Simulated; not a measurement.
A nudged elastic band was laid between two geometries of ClH + FH5Si2 (10 atoms, charge 0, multiplicity 1).

The calculation used an electronic-structure code, RKS PBE0-D4/def2-SVP.

```json
{"movable images": "5", "climbing image": "yes", "spring": "5.0 eV/Å²", "optimiser": "quadratic models (default)", "start path": "through a guess of the saddle point", "force threshold": "0.05 eV/Å", "iteration limit": "60", "end points": "relaxed"}
```

First end point:

```xyz
10
Properties=species:S:1:pos:R:3
Si -1.057 0.779 0.194
F -0.170 1.789 -0.770
H -2.338 0.518 -0.526
H -1.339 1.535 1.450
Si 0.121 -1.203 0.631
H 1.431 1.155 -1.500
Cl 2.376 0.305 -1.754
H 0.281 -2.025 -0.601
H -0.742 -1.943 1.607
H 1.437 -0.912 1.267
```

Last end point:

```xyz
10
Properties=species:S:1:pos:R:3
Si -1.072 0.600 -0.210
F 1.970 1.017 -0.172
H -2.505 0.262 -0.448
H -0.994 1.855 0.588
Si 0.153 -1.184 0.705
H 1.595 1.124 -1.019
Cl -0.295 1.052 -2.121
H 0.972 -1.811 -0.373
H -0.825 -2.197 1.213
H 1.001 -0.719 1.837
```

(1) Which bonds break or form, and what moves?

(2) What energy profile does the band end with?

(3) What is the geometry of the highest image?

(4) What are the harmonic wavenumbers there?

Results:

(1) Bonds broken: Si1–F2, H6–Cl7. Bonds formed: Si1–Cl7, F2–H6. ClH + FH5Si2 becomes ClH5Si2 + FH.

(2) The forces met the threshold. The highest image is number 3 of 0 to 6, 1.27 eV above the first end and 1.11 eV above the last; the last end lies 0.16 eV above the first. A vibrational analysis at the climbing image gives one clearly imaginary mode, 321i cm⁻¹: a first-order saddle point. The orbitals stay closed-shell, which can raise the energy where a bond breaks towards radicals; this wasn't checked here.

| image | path coordinate (Å) | energy (eV) | Si1–F2 (Å) | H6–Cl7 (Å) | Si1–Cl7 (Å) |
| --- | --- | --- | --- | --- | --- |
| 0 | 0.00 | 0.00 | 1.65 | 1.30 | 3.98 |
| 1 | 1.04 | 0.01 | 1.65 | 1.30 | 3.74 |
| 2 | 2.08 | 0.12 | 1.67 | 1.31 | 3.17 |
| 3 | 3.12 | 1.27 | 2.02 | 1.73 | 2.44 |
| 4 | 4.46 | 0.31 | 2.92 | 2.09 | 2.13 |
| 5 | 5.79 | 0.20 | 3.12 | 2.19 | 2.11 |
| 6 | 7.12 | 0.16 | 3.07 | 2.19 | 2.11 |

(3) 
```xyz
10
Properties=species:S:1:pos:R:3
Si -0.701 0.628 -0.195
F 0.747 2.018 -0.019
H -1.771 0.578 -1.231
H -1.303 1.484 0.879
Si 0.087 -1.375 0.706
H 1.213 1.635 -0.838
Cl 0.917 0.394 -2.002
H 0.027 -2.448 -0.327
H -0.716 -1.773 1.904
H 1.501 -1.140 1.124
```

(4) 321i, 53, 120, 153, 337, 358, 416, 444, 528, 592, 691, 782, 834, 886, 924, 934, 1033, 1070, 2192, 2224, 2240, 2245, 2258, 2433 cm⁻¹.

Run time: 3.8 min on 2 threads of Intel(R) Xeon(R) Platinum 8488C (Sapphire Rapids), with other jobs on the host, peak memory 0.24 GiB.
